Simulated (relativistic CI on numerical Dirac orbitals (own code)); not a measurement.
Magnetism of Md4+, 5f11, in a crystal field

Calculated by Dirac-Coulomb-Breit CI, KLI orbitals optimised for each configuration, model QED (radiative potential, 1s self-energy scaled to tabulated hydrogen-like ionisation energies), one configuration in a parametric crystal field, unscaled Slater integrals (own radial code). With so little scaling, terms lie 10 to 35 % too far apart, which can change the order of excited levels.

Field parameters in Wybourne normalisation; cubic f-shell fields have B⁴₄ = √(5/14) B⁴₀ and B⁶₄ = −√(7/2) B⁶₀. The field is a parameter set, without covalency.

S is read from ⟨S²⟩ = S(S + 1).

Powder χT (cm³ K mol⁻¹) by Van Vleck's formula, with temperature-independent terms:

```
                                                                                                               Field   2 K   5 K  10 K  20 K  50 K  100 K  200 K  300 K
C2v, B20 = 1280, B22 = -150, B40 = -2490, B42 = 1220, B44 = 510, B60 = -1410, B62 = 150, B64 = 240, B66 = -1760 cm⁻¹  5.15  5.31  5.58  6.13  7.51   8.76   9.86   10.4
                                     D3d, B20 = 1140, B40 = -1150, B43 = 480, B60 = 1990, B63 = 2540, B66 = -90 cm⁻¹  4.59  4.69  4.86  5.19   6.2   7.65   9.25   9.98
                                                           D3h, B20 = 2070, B40 = -1030, B60 = -1580, B66 = -90 cm⁻¹  5.12  5.47  6.04  7.03   8.8   10.1   10.8     11
                                                           D3h, B20 = 3720, B40 = -2070, B60 = -160, B66 = 2340 cm⁻¹  6.92  8.56  9.28  9.59  9.77   9.91   10.1   10.4
                                                 D4h, B20 = 900, B40 = -3870, B44 = 2100, B60 = -60, B64 = 3200 cm⁻¹  4.71  4.84  5.06   5.5  6.74   8.11   9.37   9.93
                                                                                     Oh, B40 = 4220, B60 = 1620 cm⁻¹  4.36  4.43  4.56  4.81  5.58   6.81   8.62   9.59
```

Problem. For D3d, B20 = 1140, B40 = -1150, B43 = 480, B60 = 1990, B63 = 2540, B66 = -90 cm⁻¹: what effective moment follows at 300 K?

Solution. μ_eff = √(8χT) = 8.93 μB. The LS value g√(J(J + 1)) of the free ion's 4I°_15/2 level is 9.58 μB.
